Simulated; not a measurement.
A set of 12 reactions (ligand exchange), with CCSD(T)/CBS values in kJ/mol:

```tsv
reaction	ΔE
`F[CH]([SiH3])[SnH3]` + `[SiH3]C[AsH2]` → `[SiH3]C[AsH][SiH3]` + `F[CH2][SnH3]`	-37.0
`[Cl][Ga]([Cl])[SeH]` + CH₃OH → `C[O][Ga]([Cl])[Cl]` + H₂Se	54.1
`C[O][Ti]([Cl])([Cl])[Cl]` + H–F → `[F][Ti]([Cl])([Cl])[Cl]` + CH₃OH	3.3
`[SiH3]CC[SiH3]` + `N=C(O)CO` → `OC/C(O)=N\[SiH3]` + `CC[SiH3]`	-56.3
`BC(=C)C[SiH3]` + `N[SiH](N)Cl` → `N[SiH](Cl)N[SiH3]` + `BC(=C)C`	-57.1
`N=C([SiH3])S[SiH3]` + `NBO` → `OBN[SiH3]` + `N=C([SiH3])S`	3.5
`N=C(S)[SiH2]O` + `NBO` → `OBN[SiH2]O` + `N=CS`	-47.8
`B[NH][GeH3]` + `C[SiH](O)F` → `BO[SiH](C)F` + `[NH2][GeH3]`	12.0
`N[SiH](F)BCl` + `OCS` → `SCOBCl` + `N[SiH2]F`	-173.4
`O[Si](O)(O)[O][Al]([F])[Cl]` + H₂Te → `O[Si](O)(O)[TeH]` + `[OH][Al]([F])[Cl]`	85.1
`[CH3][Al]([NH2])[NH2]` + `O[SiH3]` → `[NH2][Al]([NH2])[O][SiH3]` + CH₄	-165.8
`BN=C=C` + `C[O][AlH][NH2]` → `B[NH][AlH][O]C` + `C=C=N`	-1.6
```

Calculated with an electronic-structure code (gas phase, PBE0-D4/def2-TZVP geometries, no zero-point term in ΔE). CCSD(T)/CBS adds triple-zeta CCSD(T) − MP2 to the extrapolated MP2 energy (def2 sets, frozen cores). This one scheme is used for every species. Functionals use def2-TZVPP. def2 core potentials past Kr. For As, Ga, Ge, Se, Sn, Te, Ti outer-core shells are correlated without core-valence functions, which leaves a few kJ/mol of doubt a bond. Scalar relativity is left out up to krypton. One conformer a species, not always the lowest.

Give the mean, mean absolute and largest difference (level minus CCSD(T)/CBS, kJ/mol) for: PBE-D4, PBE0-D4, B2PLYP, r2SCAN, PBE0, HF/def2-TZVPP, MP2/def2-TZVPP, SCS-MP2/def2-TZVPP, CCSD/def2-TZVPP, CCSD(T)/def2-TZVPP, MP2/def2-QZVPP, SCS-MP2/def2-QZVPP, HF/CBS(def2), CCSD/CBS(def2). (Estimate.)

The calculation gave: 
| level | mean | mean absolute | largest |
| --- | --- | --- | --- |
| PBE-D4 | 2.9 | 9.2 | -19.2 |
| PBE0-D4 | 1.8 | 6.0 | -11.0 |
| B2PLYP | -1.7 | 4.4 | 11.2 |
| r2SCAN | -1.2 | 3.8 | -19.5 |
| PBE0 | 1.3 | 6.4 | -16.1 |
| HF/def2-TZVPP | -5.8 | 13.7 | 31.4 |
| MP2/def2-TZVPP | -1.2 | 3.3 | -11.3 |
| SCS-MP2/def2-TZVPP | -2.5 | 4.3 | -10.6 |
| CCSD/def2-TZVPP | -1.5 | 3.9 | 13.6 |
| CCSD(T)/def2-TZVPP | -0.7 | 2.5 | 8.7 |
| MP2/def2-QZVPP | -1.0 | 3.2 | -8.8 |
| SCS-MP2/def2-QZVPP | -2.3 | 3.6 | -8.2 |
| HF/CBS(def2) | -6.5 | 14.9 | 33.5 |
| CCSD/CBS(def2) | -0.7 | 2.0 | 4.9 |

The largest T1 diagnostic in the set is 0.024, for `[F][Ti]([Cl])([Cl])[Cl]` (customary mark 0.02).

CCSD(T)/CBS is a level of theory with its own doubt, and the functionals carry their triple-zeta basis error, so these figures describe this set and don't rank the functionals.

Wall-clock times of runs on species here (2 to 14 atoms): PBE-D4/def2-TZVPP single point (46 runs), 0.2 to 9.5 s each on 2 to 8 threads, plus one NVIDIA H100 GPU for one of the runs; CCSD(T)/def2-QZVPP single point (10 runs), 0.75 to 87 s each on 2 to 4 threads, plus one NVIDIA H100 GPU for 4 of the runs; PBE0-D4/def2-TZVP relaxation (46 runs), 0.76 to 91 s each on 2 to 8 threads, plus one NVIDIA H100 GPU for 3 of the runs; PBE0-D4/def2-TZVP vibrational analysis (32 runs), 1.2 s to 6.5 min each on 2 to 8 threads, plus one NVIDIA H100 GPU for one of the runs. They ran on various AMD EPYC, Arm Neoverse and Intel Xeon processors (where recorded). Some hosts and some GPUs were shared, so the times are rough. The program was a development build.
